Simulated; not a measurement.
The multiplicity was assumed; other spin states weren't computed.

Cartesian coordinates (Å):
```xyz
24

Ni    -0.0057     0.0001     0.0360
N      2.1284    -0.0176    -0.1202
H      2.6340     0.7942     0.2694
H      2.6202    -0.8360     0.2736
H      2.3661    -0.0227    -1.1255
N     -2.1384     0.0193    -0.0919
H     -2.6347    -0.7932     0.3083
H     -2.6190     0.8346     0.3214
H     -2.4078     0.0298    -1.0889
N      0.0421     2.1559    -0.0915
H      0.2638     2.6300     0.7993
H      0.7524     2.5186    -0.7482
H     -0.8377     2.6006    -0.4005
N      0.0105    -2.1562    -0.0861
H      0.6972    -2.5275    -0.7627
H      0.2540    -2.6297     0.7994
H     -0.8825    -2.5930    -0.3671
N     -0.0261     0.0003     2.1647
H      0.9097    -0.0182     2.6017
H     -0.4898     0.8226     2.5842
H     -0.5215    -0.8045     2.5820
O     -0.0023    -0.0030    -2.2189
H     -0.0789    -0.7720    -2.8181
H     -0.0339     0.7673    -2.8205
```
Charge +2, spin multiplicity 3.

Problem. Estimate the highest occupied spin orbital, total energy and charge on the central atom (Mulliken) that the program with PBE0-D3(BJ)/def2-TZVP // PBE-D3(BJ)/def2-SVP returns for this input.

Solution. 
The highest occupied spin orbital comes out as -15.14 eV, the total energy is -1866.6914 Ha and the charge on the central atom (Mulliken) is 0.62 e.
